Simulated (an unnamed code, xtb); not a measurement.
One start relaxed at several levels (xtb for GFN2-xTB, else the unnamed code in def2-TZVP; correlated levels with the program's default frozen cores; the unnamed code runs restricted): S(SiH3)2, start shape: bent 90.

```xyz
9

S     -0.4815    -1.0206    -1.0743
Si    -0.0994     1.0528    -1.0531
H      0.3470     1.4590     0.2982
H      0.9589     1.3703    -2.0377
H     -1.3357     1.7866    -1.4049
Si     0.0579    -1.1408     0.9604
H     -0.0685    -2.5410     1.4231
H      1.4580    -0.6913     1.1277
H     -0.8366    -0.2749     1.7606
```
Charge 0, spin multiplicity 1.

MP2 started from a stationary point reached with PBE/def2-TZVP. The start has about Cs symmetry, which a relaxation tends to keep; saddle points are then followed down their imaginary modes, and whether a run stops on one can hang on numerical noise. Bonds are judged by distance (1.2 times the sum of covalent radii, 1.32 for bridging hydrogen, 1.5 where pieces are held stiffly; atoms across a flat four-ring of two O, N, S or halogen bridges, and doubly bridged s-block atoms, are not joined).

| level | first stationary point | lowering from it (kcal/mol) | final structure | point group | S–Si bonds (Å) | Si–H bonds (Å) | lowest mode (cm⁻¹) | rough cost (core-s, shared machine) |
|---|---|---|---|---|---|---|---|---|
| GFN2-xTB | first-order saddle, 79i cm⁻¹ | 0.7 | same bonds, bent, 104° | C2v | 2.145 | 1.451 to 1.458 | 80 | - |
| PBE | first-order saddle, 78i cm⁻¹ | 0.5 | same bonds, bent, 98° | C2v | 2.152 | 1.492 to 1.495 | 42 | 400 |
| PBE0 | first-order saddle, 75i cm⁻¹ | 0.4 | same bonds, bent, 99° | C2 | 2.138 | 1.483 to 1.486 | 32 | 600 |
| MP2 | first-order saddle, 81i cm⁻¹ | 0.5 | same bonds, bent, 98° | C2 | 2.142 | 1.474 to 1.478 | 56 | 1000 (from a pre-relaxed start) |
